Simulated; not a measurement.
# Cost against result

Saddle point of CH₁₆O₂Si₅, closed shell (Si₄H₁₀O ([OH][Si]([SiH3])([SiH3])[SiH3]) + CH₆OSi ([CH3][O][SiH3]) → Si₅H₁₂O ([SiH3][O][Si]([SiH3])([SiH3])[SiH3]) + CH₄O ([CH3][OH]); bonds formed: Si1–O5, O2–H4; bonds broken: Si1–O2, H4–O5), PBE0-D4/def2-TZVP structure:

Si1  (-1.034, -0.061, -2.015)
O2  (-2.317, 0.714, -0.998)
C3  (-2.972, 1.926, -1.332)
H4  (-1.599, 0.578, -0.151)
O5  (-0.490, -0.071, -0.115)
Si6  (0.836, -0.479, 0.769)
Si7  (2.389, -1.688, -0.511)
Si8  (1.921, 1.435, 1.586)
Si9  (0.233, -1.810, 2.604)
H10  (-0.930, -1.540, -2.037)
H11  (-1.858, 0.200, -3.256)
H12  (0.193, 0.714, -2.337)
H13  (-2.318, 2.783, -1.152)
H14  (-3.875, 2.012, -0.728)
H15  (-3.238, 1.888, -2.389)
H16  (1.820, -2.971, -1.008)
H17  (3.551, -1.997, 0.370)
H18  (2.879, -0.903, -1.677)
H19  (3.061, 1.038, 2.457)
H20  (0.983, 2.267, 2.393)
H21  (2.444, 2.281, 0.477)
H22  (-0.403, -3.082, 2.162)
H23  (-0.726, -1.094, 3.491)
H24  (1.450, -2.138, 3.398)
(Å)

Barriers are electronic and count from the start structure reached by relaxing down the imaginary mode.

Computed with an electronic-structure code (basis: as named in each row); correlated methods freeze the cores. B3LYP uses VWN-RPA correlation. Extrapolation: Hartree–Fock as exp(−7.88 √X), correlation as X^−2.97.

Times are rough, for one single point on 4 threads of a shared host (AMD EPYC 7R13), with one NVIDIA H100 (or a share of it) where marked.

The estimate by CCSD(T) at an estimated basis limit (MP2 extrapolated from triple and quadruple zeta, plus CCSD(T) − MP2 in triple zeta) is 1.202 eV.

```
      method       basis   time (s)  barrier (eV)  method less estimate
          HF      STO-3G    under 1         1.644                 0.442
      PBE-D4      STO-3G          1         0.118                -1.084
       SPW92    def2-SVP          2         0.549                -0.653
     CCSD(T)    def2-SVP   2 (H100)         1.158                -0.045
    BHLYP-D4  def2-TZVPP   2 (H100)         1.331                 0.129
       SPW92  def2-TZVPP   2 (H100)         0.699                -0.503
     BLYP-D4  def2-TZVPP   2 (H100)         1.172                -0.030
      PBE-D4  def2-TZVPP   2 (H100)         1.019                -0.183
    B3LYP-D4  def2-TZVPP   2 (H100)         1.226                 0.023
     PBE0-D4  def2-TZVPP   2 (H100)         1.106                -0.096
   r2SCAN-D4  def2-TZVPP   3 (H100)         1.086                -0.116
      PBE-D4    def2-SVP          3         0.876                -0.326
  r2SCAN0-D4  def2-TZVPP   3 (H100)         1.144                -0.058
CAM-B3LYP-D4  def2-TZVPP   3 (H100)         1.211                 0.009
    B3LYP-D4       6-31G          3         0.674                -0.528
     wB97X-V  def2-TZVPP   3 (H100)         1.210                 0.007
      B97M-V  def2-TZVPP   4 (H100)         1.236                 0.033
    PBE-QIDH  def2-TZVPP   4 (H100)         1.135                -0.068
  RPA on PBE  def2-TZVPP   4 (H100)         1.219                 0.017
     PBE0-D4    def2-SVP          5         0.958                -0.244
     wB97M-V  def2-TZVPP   6 (H100)         1.172                -0.030
      B2PLYP  def2-TZVPP   6 (H100)         1.221                 0.019
         MP2  def2-QZVPP   6 (H100)         1.135                -0.068
     wB97M-V    def2-SVP         15         1.002                -0.201
     CCSD(T)  def2-TZVPP  32 (H100)         1.208                 0.006
```

All methods are single points on the PBE0-D4 structures.

No T1 diagnostic of these runs exceeds 0.014.

Labels in which every atom is bracketed show which atoms are joined, not bond orders.
